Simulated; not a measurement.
Reactions of `[SiH3]C[O][ZnH]`.

Isolated molecules relaxed with PBE0-D4/def2-TZVP; ΔE leaves out vibrations. CBS: MP2 limit from def2 TZ/QZ plus the TZ coupled-cluster correction, frozen cores. This one scheme is used for every species. Functionals use def2-TZVPP. Triplets are unrestricted, without spin–orbit coupling. def2 core potentials past Kr. For Br, Sn outer-core shells are correlated without core-valence functions, which leaves a few kJ/mol of doubt a bond. Scalar relativity is left out up to krypton. Each species was taken in one conformer, which may not be the lowest.

```csv
reaction,r2SCAN-D4 (kJ/mol),CCSD(T)/CBS(def2) (kJ/mol)
`[SiH3]C[O][ZnH]` + `F[CH2][AlH][SiH3]` → `[SiH3][CH2][AlH][SiH3]` + `FC[O][ZnH]`,-124,-123
`[SiH3]C[O][ZnH]` + `CS[CH2][SnH3]` → `CS[CH2][ZnH]` + `[SiH3]C[O][SnH3]`,28,28
`[SiH3]C[O][ZnH]` + H₂ → `C[O][ZnH]` + SiH₄,-29,-33
`[SiH3]C[O][ZnH]` + `FC(F)Br` → `FC([SiH3])Br` + `FC[O][ZnH]`,-26,-35
`[SiH3]C[O][ZnH]` + `[CH3][Al]([OH])[SiH3]` → `[CH3][Al]([SiH3])[O][SiH3]` + `C[O][ZnH]`,-116,-121
`[SiH3]C[O][ZnH]` + `O[SiH2][SiH2]O` → `O[SiH2][SiH2]O[SiH3]` + `C[O][ZnH]`,-111,-115
`[SiH3]C[O][ZnH]` → `[SiH3]O[CH2][ZnH]`,-18,-24
`[SiH3]C[O][ZnH]` → `[CH2]` (triplet) + `[SiH3][O][ZnH]`,230,243
`[SiH3]C[O][ZnH]` → `[SiH2]` + `C[O][ZnH]`,245,223
`[SiH3]C[O][ZnH]` + H–F → `FC[O][ZnH]` + SiH₄,-6,6
```

Largest T1 diagnostic: 0.017, for `C[O][ZnH]`.

Wall-clock times of runs on species here (2 to 14 atoms): PBE0-D4/def2-TZVPP single point (21 runs), 0.05 to 6 s each; CCSD(T)/def2-TZVPP single point (15 runs), 0.1 s to 8.2 min each. They ran on 2 to 4 threads of various AMD EPYC, Arm Neoverse and Intel Xeon processors (where recorded). Some hosts were shared with other jobs. The program was a development build.
